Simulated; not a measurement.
C6H8, SMILES `[CH2]C(=C)C([CH2])=C` (charge 0, multiplicity 3).

Z-matrix (Å, degrees):
```
C
C 1 1.3842
H 2 1.0804 1 121.50
H 2 1.0820 3 117.88 1 -178.79
C 1 1.3842 2 121.77 3 -178.17
H 5 1.0804 1 121.50 2 -178.17
H 5 1.0820 6 117.88 1 -178.79
C 1 1.5015 2 119.11 3 1.83
C 8 1.3842 1 119.11 2 -131.79
H 9 1.0804 8 121.50 1 1.83
H 9 1.0820 10 117.88 8 -178.79
C 8 1.3842 9 121.77 10 -178.17
H 12 1.0804 8 121.50 9 -178.17
H 12 1.0820 13 117.88 8 -178.79
```
Charge 0, spin multiplicity 3.

**Question.** Give the CASSCF energy and the corrected energy for frozen-core SC-NEVPT2@CASSCF(2e,2o)/cc-pVTZ // B3LYP-D3(BJ)/def2-TZVP run with an electronic-structure code.

**Answer.** 
```
Property                   Result
-------------------  ------------
CASSCF energy        -231.8129 Ha
corrected energy     -232.7854 Ha
```
